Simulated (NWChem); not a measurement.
Al₂H₆; SMILES of its parts [AlH3].[AlH3]

```xyz
8

Al     1.2993     0.0000    -0.0429
Al    -1.2993     0.0000    -0.0429
H      0.0000     1.1580    -0.0419
H      1.9891     0.0000     1.3757
H      1.9870     0.0000    -1.4623
H      0.0000    -1.1580    -0.0419
H     -1.9891     0.0000     1.3757
H     -1.9870     0.0000    -1.4623
```
Atoms are numbered in this order, from 1.

Coordinates come from a PBE0-D3(BJ)/def2-TZVP optimisation.

Question: Give the principal values of the shielding tensors (ppm) of Al1 from Hartree-Fock/IGLO-II, GIAO (NWChem), with their diamagnetic and paramagnetic parts as GIAO splits them.

Answer: 
| atom | σ11 | σ22 | σ33 | isotropic | diamagnetic | paramagnetic |
|---|---|---|---|---|---|---|
| Al1 | 418.8 | 448.5 | 549.2 | 472.2 | 791.3 | -319.1 |
